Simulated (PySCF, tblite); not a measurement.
Isomers of C6H10N2S, one GFN2-xTB conformer each. Single-point energies are computed at PBE0/pcSseg-1 (PySCF, gas phase, no added dispersion term), electronic only.

Question: Rank them by PBE0/pcSseg-1 energy, lowest first (kcal/mol).
A. `CC(C)(C)c1csnn1`
B. `C(c1nsnc1)(C)(C)C`
C. `[CH3:1][NH:2][c:3]1[cH:4][cH:5][s:6][c:7]1[NH:8][CH3:9]` with C1–N2–C3–C4 -52°, S6–C7–N8–C9 -9°

Answer: B (0.0), C (13.5), A (14.1).

As drawn, the highest has an N–N linkage, which the lowest lacks. Neighbours under 2.5 kcal/mol apart (CNc1ccsc1NC and CC(C)(C)c1csnn1) can change places with a better method, another conformer or zero-point energy. GFN2-xTB itself gives, in the same order: 0.0, 20.6, 14.2. Both levels put the same isomer lowest; measured from each level's own lowest isomer, the values differ by up to 7.1 kcal/mol (CNc1ccsc1NC: 20.6 against 13.5).

Question: Which frontier levels, dipoles and rotational constants go with these structures?

Answer: 
```tsv
SMILES	HOMO (eV, PBE0/pcSseg-1)	LUMO (eV)	dipole (D)	A, B, C (MHz)
CC(C)(C)c1cnsn1	-7.67	-1.32	2.08	2911, 975.1, 869.6
CNc1ccsc1NC	-5.06	0.19	2.22	1964, 1212, 772.2
CC(C)(C)c1csnn1	-7.37	-1.41	3.43	2951, 950.8, 852.7
```

Question: What happens when harmonic zero-point energies from GFN2-xTB frequencies are added?

Answer: 
| SMILES | ZPE (kcal/mol) | electronic (kcal/mol) | with ZPE (kcal/mol) |
| --- | --- | --- | --- |
| CC(C)(C)c1cnsn1 | 96.2 | 0.0 | 0.0 |
| CNc1ccsc1NC | 95.4 | 13.5 | 12.7 |
| CC(C)(C)c1csnn1 | 96.0 | 14.1 | 13.9 |

The zero-point energies span 0.8 kcal/mol. The order is unchanged.

Wall-clock times with 19 atoms in the input, where recorded: PBE0/pcSseg-1 NMR shielding in PySCF (3 runs), 36 s to 1.9 min each. They ran on one thread of Arm Neoverse V1 or Arm Neoverse V2 (where recorded). Each time covers all that its run computed. Some hosts were shared with other jobs.
